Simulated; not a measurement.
The numbers below are computed, except where a source is named.
Valence configurations of Lr II (all share [Rn]). Code: a radial shooting solver on a logarithmic mesh with Libxc functionals. Model: scalar-relativistic Kohn-Sham, PBE, spin-polarised, spherical densities, point nucleus; open shells are filled with parallel spins first (spin-orbit coupling, left out, can overturn this in heavy ions). Energies are relative to 5f14 7s2; eigenvalues in eV for spin up.

valence           E (eV)  moment (Bohr magnetons)    e(5f)    e(6d)   e(7p)    e(7s)
5f14 7s2           0.000                        0  -19.717        -       -  -11.472
5f14 6d1 7s1       2.910                        2  -18.520   -7.830       -  -11.516
5f14 7s1 7p1       5.065                        2  -21.587        -  -7.257  -13.101
5f14 6d2           6.628                        2  -17.504   -7.255       -        -
5f13.5 7s1.5 7p1  10.462                        2  -25.152        -  -7.556  -13.721
5f14 7p2          10.916                        2  -23.402        -  -8.086        -
5f13 6d1 7s2      13.353                        2  -25.402   -9.773       -  -12.596
5f13 7s2 7p1      17.084                        2  -28.810        -  -7.799  -14.315
5f13 6d3          18.294                        4  -22.655   -8.596       -        -
5f12 6d2 7s2      29.911                        4  -31.009  -11.354       -  -13.471

NIST lists [Rn] 5f14 7s2 as the ground configuration; this level of theory agrees among the configurations tried. The energies are those of spherical high-spin densities, not of single terms.

Cost: 10 timed runs behind this took 0.53 to 0.56 s of wall time each (median 0.55 s), on one thread (processor not recorded).
